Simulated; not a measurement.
Es LI, 49 electrons, occupied as [Kr] 4d10 4f3.

All-electron calculation, Dirac Kohn-Sham, LB94 model potential, spin-unpolarised, spherical densities, finite nucleus; open shells fill j = l - 1/2 first; Fermi nuclear charge, rms radius 5.85 fm (estimated from 0.836 A^(1/3) + 0.57 fm). Program: a radial shooting solver on a logarithmic mesh with Libxc functionals.

Energy parts (eV):
part                   energy
kinetic            1136794.16
electron-nucleus  -2197939.22
Hartree             194805.49
(The LB94 potential has no energy functional, so no total or exchange-correlation energy is given.)

Orbitals (lengths in bohr, moments of r in powers of bohr; <r^-3> diverges for s and p1/2; r(90%) holds 90 % of the orbital's charge):
orbital,occ.,eigenvalue (eV),<r^-3>,<r^2>,<1/r>,r(90%)
1s1/2,2,-141400.6,-,0.0002110,140.7,0.0228
2s1/2,2,-29127.64,-,0.003064,36.24,0.0800
2p1/2,2,-28299.50,-,0.002066,36.35,0.0687
2p3/2,4,-22709.11,46550,0.003221,24.87,0.0836
3s1/2,2,-9271.426,-,0.01968,13.13,0.193
3p1/2,2,-8884.284,-,0.01749,13.07,0.185
3p3/2,4,-7555.779,12130,0.02326,10.04,0.212
3d3/2,4,-6944.479,2170,0.01727,9.926,0.188
3d5/2,6,-6686.415,1595,0.01877,9.366,0.195
4s1/2,2,-3986.608,-,0.08303,5.944,0.386
4p1/2,2,-3809.117,-,0.08082,5.872,0.384
4p3/2,4,-3401.444,3839,0.1009,4.814,0.427
4d3/2,4,-3122.946,684.8,0.09438,4.692,0.420
4d5/2,6,-3044.968,491.8,0.09987,4.493,0.431
4f5/2,3,-2706.838,136.8,0.08130,4.321,0.400
4f7/2,0,-2682.570,127.4,0.08347,4.248,0.404
5s1/2,0,-2208.260,-,0.2565,3.249,0.666
5p1/2,0,-2123.986,-,0.2587,3.197,0.671
5p3/2,0,-1956.391,1634,0.3051,2.773,0.727

The highest occupied level is 4f5/2 at -2706.8 eV. Summed over all electrons, <r^2> = 2.325 bohr^2, which gives a Langevin (diamagnetic) susceptibility term of -1.84 x 10^-6 cm^3/mol. For comparison, the ionisation energy in NIST's Atomic Spectra Database is 2680 eV (theoretical). In exact Kohn-Sham theory the highest level is minus the ionisation energy, but local and semilocal functionals leave it too shallow, through self-interaction and a potential that decays too fast; potentials with the right tail come closer. The density falls to 0.001 e/bohr^3 at r = 0.85 bohr. The electron density at the nucleus is 1.12e+07 e/bohr^3.

Beside tabulated values, note that spin-unpolarised runs miss the spin-polarisation part of the exchange energy of open shells.

Run time: the run behind this took 0.16 s of wall time on one thread (processor not recorded).
